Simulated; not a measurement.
`CB[SiH2]C` + H₂ → `C[SiH3]` + `BC`  (hydrogenolysis of the Si–B bond)

Gas-phase electronic energies from the program, PBE0-D4/def2-TZVP geometries. CCSD(T)/CBS is the MP2 limit (def2-TZVPP, def2-QZVPP) plus CCSD(T) − MP2 in def2-TZVPP, frozen cores. This one scheme is used for every species. DFT in def2-TZVPP. Each species was taken in one conformer, which may not be the lowest.

```json
{"level": "ωB97X-V", "ΔE (kcal/mol)": "-10.2"}
{"level": "CCSD/def2-TZVPP", "ΔE (kcal/mol)": "-11.4"}
```

**Question.** What does CCSD(T)/CBS give? (Estimate.)

**Answer.** The calculation gave: -9.6 kcal/mol. The listed levels differ from it by -0.6, -1.8 kcal/mol.

Largest T1 diagnostic among the species: 0.011.

The D4 term adds +2.4 kcal/mol with B3LYP and +1.4 kcal/mol with PBE0; it sums over pairs of atoms, weighted by their polarisabilities, and B3LYP, whose exchange is more repulsive, gets the larger term. From PBE to PBE0 (25 % exact exchange), in def2-TZVPP and without D4, ΔE moves by −1.5 kcal/mol.

B3LYP here is the variant with VWN-RPA as its local correlation; programs differ in this.

CCSD(T)/CBS has its own doubt, a few kJ/mol and more with outer-core shells, so smaller differences from it don't rank the levels.

Wall-clock times of runs on species here (2 to 13 atoms): PBE0-D4/def2-TZVPP single point (4 runs), 0.05 to 2 s each; PBE0-D4/def2-TZVP vibrational analysis (3 runs), 0.15 to 38 s each. They ran on 2 to 4 threads of Arm Neoverse V2 (where recorded). Some hosts were shared, and the program was a development build.
